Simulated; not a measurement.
Reactions of C₂H₈OSSi, SMILES `C[SiH](S)CO`.

Gas-phase electronic energies from the program, PBE0-D4/def2-TZVP geometries. CBS: MP2 limit from def2 TZ/QZ plus the TZ coupled-cluster correction, frozen cores. This one scheme is used for every species, atoms too. DFT in def2-TZVPP. Open shells (•) are unrestricted, without spin–orbit coupling. Spin–orbit coupling would lower the free atoms: a little for C, O, S, Si. One conformer a species, not always the lowest.

| reaction | B2PLYP (kcal/mol) | PBE0-D4 (kcal/mol) | CCSD(T)/CBS(def2) (kcal/mol) |
| --- | --- | --- | --- |
| `C[SiH](S)CO` + `C[SiH2][AlH][F]` → `OC[SiH](F)S` + `[CH3][AlH][SiH2]C` | 13.2 | 13.1 | 13.5 |
| `C[SiH](S)CO` + H₂ → `OC[SiH2]S` + CH₄ | -6.2 | -4.0 | -4.4 |
| `C[SiH](S)CO` + H–F → `C[SiH](S)CF` + H₂O | -0.3 | 1.1 | 0.8 |
| `C[SiH](S)CO` + H–F → `C[SiH](F)CO` + H₂S | -19.7 | -14.8 | -16.9 |
| `C[SiH](S)CO` → `OCSC[SiH3]` | 32.0 | 32.6 | 32.1 |
| `C[SiH](S)CO` + `OC1NCS1` → `CN1CSC1O` + `OC[SiH2]S` | 9.4 | 10.5 | 9.8 |
| `C[SiH](S)CO` → 2 C• + 8 H• + O• + S• + Si• | 1093.9 | 1109.0 | 1110.7 |
| `C[SiH](S)CO` + HCl → `C[SiH](S)Cl` + CH₃OH | -27.8 | -26.3 | -27.0 |
| `C[SiH](S)CO` → `[SiH3]OCCS` | 9.1 | 13.7 | 10.4 |
| `C[SiH](S)CO` + CH₄ → `C[SiH](C)CO` + H₂S | 18.6 | 19.5 | 18.5 |

Largest T1 diagnostic: 0.012, for `C[SiH2][AlH][F]`.

Wall-clock times of runs on species here: PBE0-D4/def2-TZVP vibrational analysis (15 runs), 0.15 s to 4.7 min each. They ran on 2 to 4 threads of various Arm Neoverse and Intel Xeon processors (where recorded). Some shared hosts; development build.
